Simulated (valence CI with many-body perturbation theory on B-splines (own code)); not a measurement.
# Rf64+ in brief

Computed by configuration interaction combined with many-body perturbation theory (CI+MBPT): four valence electrons over a frozen Dirac-Fock core [Kr], a basis of 9 s, 9 p, 10 d, 8 f, 5 g, 3 h, 1 i functions for each j, with the one-electron correlation potential Σ1 (screened to all orders), the two-electron term Σ2, the three-electron term Σ3, Breit, model QED; selected single and double excitations, second order for the rest (own B-spline code, finite nucleus).

The last digits are not significant, and no measured levels were compared; by estimate large intervals hold to a few tenths of a per cent, small ones and those within an open d or f shell to about a per cent. The list stops below the first excitations out of the core. Only levels of the ground parity were solved; by the run's estimate the other parity begins above the list, which can be wrong where configurations are misplaced.

Levels are named by their leading jj configuration (3d3/2^4 stands for four electrons in 3d with j = 3/2), which in mixed levels can hold well under half, so a name can repeat and another be missing.

Rates and lifetimes use the calculated energies. Strong lines usually hold to 10 to 20 %, long lifetimes can be off by a factor of two.

(1) What is the ground level?

(2) How well does LS coupling describe the low levels?

(3) What is the ionisation energy?

## Answers

(1) (4d3/2^4) J=0, composition 62 % 4d⁴ ³P + 22 % 4d⁴ ⁵D + 16 % 4d⁴ ¹S.

(2) Among the lowest 14 levels the leading LS term, summed over configurations, holds 48 % on average. For single configurations the figures are 48 % in LS and 99 % in jj coupling. Terms mix most in the J = 2 level at 916870 cm⁻¹, where the leading one holds 22 %.

(3) 4490.8 eV; NIST lists 4489 ± 24 eV (theoretical).

Cost: the calculation behind this needed 91 s of wall time on one thread of Arm Neoverse V2. The host was shared, so the time is rough.
